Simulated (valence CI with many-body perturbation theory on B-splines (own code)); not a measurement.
The numbers below are computed, except where a source is named.
Hyperfine factors and g values of Fl⁶³⁺

Method: configuration interaction combined with many-body perturbation theory (CI+MBPT): five valence electrons over a frozen Dirac-Fock core [Kr] 4d10, radial functions for each j: 7 s, 7 p, 7 d, 7 f, 4 g, 2 h, with the one-electron correlation potential Σ1 (screened to all orders), the two-electron term Σ2, the three-electron term Σ3, Breit, model QED; selected single and double excitations, second order for the rest, scaled by the run's own slope (own B-spline code, finite nucleus).

No measured spectrum was set against this ion. As an estimate, large intervals hold to a few tenths of a per cent, small ones and those within an open d or f shell to about a per cent. Among the levels kept, up to 960 cm⁻¹ of a level comes from second order outside the variational space, and about a tenth of that is noise between levels of different J, which matters for small intervals. Only levels of the ground parity were solved; by the run's estimate the other parity begins above the list, which can be wrong where configurations are misplaced. The start configuration was taken from a lighter ion of the sequence.

A/g_I is the dipole constant over the nuclear g factor μ/I (μ in nuclear magnetons, uniformly magnetised nucleus), B/Q the quadrupole constant per barn. Both hold the static response of the core; the bare values leave it out. Large factors of s and p1/2 electrons are usually good to 5 to 10 %; those of open d and f shells near neutrality can be off by tens of per cent, and small factors of p3/2, d and f electrons come from cancelling terms and can be off by a factor of two or in sign, in half-filled shells by more. B is blank for J = 1/2, where it vanishes, and for nearly pure S terms. Energies count from the lowest level.

Levels are named by their leading jj configuration (3d3/2^4 stands for four electrons in 3d with j = 3/2), which in mixed levels can hold well under half, so a name can repeat and another be missing. Letters in brackets count levels of one name in rising energy.

| Level | E (cm⁻¹) | g | A/g_I (MHz) | A/g_I bare | B/Q (MHz/b) | B/Q bare |
| --- | --- | --- | --- | --- | --- | --- |
| (4f5/2^5) J=5/2 | 0 | 0.790 | 31800 | 31200 | -35000 | -31300 |
| (4f5/2^4 4f7/2) J=7/2 [a] | 340100 | 0.991 | 21500 | 22100 | -28900 | -26000 |
| (4f5/2^4 4f7/2) J=5/2 [a] | 354580 | 0.910 | 26100 | 26300 | -21000 | -18300 |
| (4f5/2^4 4f7/2) J=3/2 [a] | 363640 | 0.826 | 31500 | 31400 | -10800 | -9250 |
| (4f5/2^4 4f7/2) J=1/2 | 386290 | 0.035 | 71500 | 66200 |  |  |
| (4f5/2^4 4f7/2) J=15/2 | 388150 | 0.982 | 22900 | 23700 | 8830 | 6720 |
| (4f5/2^4 4f7/2) J=9/2 [a] | 404320 | 0.997 | 21800 | 22600 | -9460 | -8760 |
| (4f5/2^4 4f7/2) J=11/2 [a] | 417330 | 0.988 | 22500 | 23400 | 1130 | 577 |
| (4f5/2^4 4f7/2) J=13/2 | 424270 | 0.979 | 23100 | 23900 | -466 | -1070 |
| (4f5/2^4 4f7/2) J=7/2 [b] | 449420 | 1.026 | 20400 | 21500 | 3060 | 2620 |
| (4f5/2^4 4f7/2) J=9/2 [b] | 476320 | 1.030 | 20700 | 21900 | 23900 | 21000 |
| (4f5/2^4 4f7/2) J=5/2 [b] | 494100 | 1.181 | 13100 | 15300 | 7820 | 6630 |
| (4f5/2^4 4f7/2) J=11/2 [b] | 510320 | 1.052 | 20000 | 21400 | 47800 | 41800 |
| (4f5/2^4 4f7/2) J=3/2 [b] | 516940 | 1.424 | -117 | 3510 | 20900 | 18200 |
| (4f5/2^4 4f7/2) J=7/2 [c] | 634860 | 1.187 | 13100 | 15400 | 54400 | 47600 |
| (4f5/2^3 4f7/2^2) J=9/2 [a] | 712250 | 1.057 | 17700 | 18600 | -23600 | -21100 |
| (4f5/2^3 4f7/2^2) J=5/2 [a] | 728000 | 0.923 | 25800 | 26200 | -22500 | -19900 |
| (4f5/2^3 4f7/2^2) J=15/2 [a] | 735360 | 1.041 | 20000 | 21200 | -3730 | -4100 |
| (4f5/2^3 4f7/2^2) J=7/2 [a] | 735630 | 1.087 | 16000 | 17100 | -1550 | -1360 |
| (4f5/2^3 4f7/2^2) J=3/2 [a] | 742830 | 0.787 | 32100 | 31500 | 697 | 419 |
| (4f5/2^3 4f7/2^2) J=11/2 [a] | 744470 | 1.047 | 19000 | 20000 | -14800 | -13300 |
| (4f5/2^3 4f7/2^2) J=1/2 [a] | 744590 | 0.154 | 69600 | 66200 |  |  |
| (4f5/2^3 4f7/2^2) J=13/2 [a] | 752250 | 1.040 | 19800 | 20900 | -9900 | -9180 |
| (4f5/2^3 4f7/2^2) J=17/2 [a] | 752580 | 1.015 | 20900 | 21800 | 20900 | 17900 |
| (4f5/2^3 4f7/2^2) J=5/2 [b] | 766150 | 1.178 | 11500 | 13200 | 871 | 924 |
| (4f5/2^3 4f7/2^2) J=7/2 [b] | 779640 | 0.968 | 24000 | 24800 | -1510 | -1380 |
| (4f5/2^3 4f7/2^2) J=9/2 [b] | 782110 | 1.074 | 17800 | 19100 | 18500 | 16100 |
| (4f5/2^3 4f7/2^2) J=21/2 | 787760 | 1.019 | 21100 | 22200 | 44300 | 38300 |
| (4f5/2^3 4f7/2^2) J=15/2 [b] | 789030 | 1.001 | 21500 | 22400 | 4430 | 3840 |
| (4f5/2^3 4f7/2^2) J=19/2 | 790090 | 1.018 | 20900 | 22000 | 33600 | 29000 |
| (4f5/2^3 4f7/2^2) J=3/2 [b] | 792400 | 1.612 | -12700 | -8700 | 13400 | 11600 |
| (4f5/2^3 4f7/2^2) J=9/2 [c] | 796670 | 1.033 | 20100 | 21200 | 603 | 446 |
| (4f5/2^3 4f7/2^2) J=17/2 [b] | 797250 | 0.991 | 22400 | 23300 | -258 | -200 |
| (4f5/2^3 4f7/2^2) J=13/2 [b] | 799940 | 0.995 | 22600 | 23600 | 2080 | 1710 |
| (4f5/2^3 4f7/2^2) J=11/2 [b] | 800060 | 0.992 | 22400 | 23300 | 125 | -9.72 |
| (4f5/2^3 4f7/2^2) J=13/2 [c] | 809410 | 1.007 | 21200 | 22100 | 44.4 | 90.8 |
| (4f5/2^3 4f7/2^2) J=9/2 [d] | 820080 | 1.031 | 20600 | 21800 | 2770 | 2240 |
| (4f5/2^3 4f7/2^2) J=11/2 [c] | 821390 | 1.128 | 15200 | 16900 | 35800 | 31200 |
| (4f5/2^3 4f7/2^2) J=5/2 [c] | 829540 | 0.853 | 29600 | 29700 | 16900 | 14700 |
| (4f5/2^3 4f7/2^2) J=15/2 [c] | 836830 | 1.055 | 19000 | 20300 | 12100 | 9900 |

Timing: the calculation behind this took 4.3 min on one thread of Intel Xeon at 2.3 GHz. The host was shared with other jobs, which can slow a run.
